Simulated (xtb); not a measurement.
GaO, doublet, geometry from GFN2-xTB (such geometries of metal compounds can be far from the true shape); GFN2-xTB run with xtb 6.7.1.

This input is right and runs as meant.

xtb was given this input:
```
$ xtb mol.xyz --gfn 2 --chrg 0 --uhf 1 --json

# file mol.xyz
2

Ga    -0.00000000    -0.00000000    -0.33770072
O      0.00000000     0.00000000     1.30859028
```

It converges to -5.24042 Eh.

Edit:
```diff
-Ga    -0.00000000    -0.00000000    -0.33770072
+Ga   -0,00000000   -0.00000000   -0.33770072
```

Q: What happens when this is run?

A: A coordinate of atom 1 has a decimal comma. The program accepts it and gives the same energy as the correct input, -5.24042 Eh. The slip does no harm here, but this coordinate is zero, so the run does not show that digits after a comma are read correctly.

Edit:
```diff
 # file mol.xyz
-2
+3
```

Q: Predict the outcome of the edited job.

A: The first line of the XYZ file counts one atom too many. The program stops before any SCF cycle: `-1- Error: Atom number missmatch in xyz file`.

Edit:
```diff
-$ xtb mol.xyz --gfn 2 --chrg 0 --uhf 1 --json
+$ xtb mol.xyz --gfn 2 --chrg 1 --uhf 1 --json
```

Q: What does the program do after this edit?

A: The charge was typed as 1. The electron count is then even and does not fit `--uhf 1`; xtb computes closed-shell GaO⁺ instead. The run ends without an error, but with the wrong result: -4.66674 Eh against -5.24042 Eh for the correct input (360.0 kcal/mol). Signs: gap 1.50 eV in place of 6.06 eV; gradient norm 0.009 Eh/bohr in place of 0.000 Eh/bohr.

Edit:
```diff
-Ga    -0.00000000    -0.00000000    -0.33770072
-O      0.00000000     0.00000000     1.30859028
+Ga   -0.00000000   -0.00000000   -0.63816187
+O     0.00000000    0.00000000    2.47287724
```

Q: What happens when this is run?

A: Coordinates in bohr were typed where the program reads ångström. The run ends without an error, but with the wrong result: -5.08835 Eh against -5.24042 Eh for the correct input (95.4 kcal/mol). Signs: gap 1.67 eV in place of 6.06 eV; gradient norm 0.074 Eh/bohr in place of 0.000 Eh/bohr.
